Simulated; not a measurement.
The cluster C₇H₅⁺, relaxed as a singlet with RKS r2SCAN-D4/def2-SVP, starting from the GFN2-xTB geometry. Force threshold 0.02 eV/Å.

The restricted singlet is unstable towards broken spin symmetry in Hartree–Fock (as tested in another run); at r2SCAN-D4/def2-SVP this wasn't settled. Another isomer (singlet) lies 2.59 eV lower at PBE0-D4/def2-TZVP; other spin states weren't run for this one.

Start:

| atom | x (Å) | y (Å) | z (Å) |
| --- | --- | --- | --- |
| C1 | 1.009 | -0.573 | 0.267 |
| C2 | 1.920 | -0.103 | -0.643 |
| C3 | 0.233 | 0.973 | -0.908 |
| C4 | -2.576 | -0.275 | 1.211 |
| C5 | -0.278 | 0.087 | 0.053 |
| C6 | 1.334 | 0.857 | -1.594 |
| C7 | -1.448 | -0.075 | 0.650 |
| H8 | -3.351 | -0.883 | 0.764 |
| H9 | 1.811 | 1.358 | -2.409 |
| H10 | 1.200 | -1.225 | 1.100 |
| H11 | -2.834 | 0.156 | 2.170 |
| H12 | 2.979 | -0.298 | -0.660 |

```csv
step,energy (eV),largest force component (eV/Å),SCF passes
1,-7316.9547,1.138,22
2,-7317.1330,0.656,23
3,-7317.1790,0.765,22
4,-7317.2070,0.394,23
5 (rejected),-7317.1599,0.855,30
6 (rejected),-7317.1953,0.424,22
7,-7317.2198,0.254,23
8,-7317.2247,0.126,23
9,-7317.2253,0.045,25
10 (rejected),-7317.2228,0.192,23
11,-7317.2257,0.023,23
12,-7317.2258,0.013,25
```

Force components are those of the run's own axes.

End:

```xyz
12

C     1.002   -0.636    0.235
C     1.929   -0.127   -0.693
C     0.296    1.086   -0.786
C    -2.610   -0.277    1.201
C    -0.267    0.048    0.061
C     1.322    0.818   -1.609
C    -1.453   -0.097    0.651
H    -3.432   -0.762    0.656
H     1.723    1.280   -2.512
H     1.275   -1.165    1.153
H    -2.803    0.054    2.232
H     3.016   -0.223   -0.589
```

By distances, no bond broke or formed. The bond that changes most is C3–C5, from 1.40 to 1.45 Å (atoms count from 1).

No frequencies were taken in this run, so the end may be a saddle point.

Run time 16 s (4 threads of Arm Neoverse V2 on a shared host).
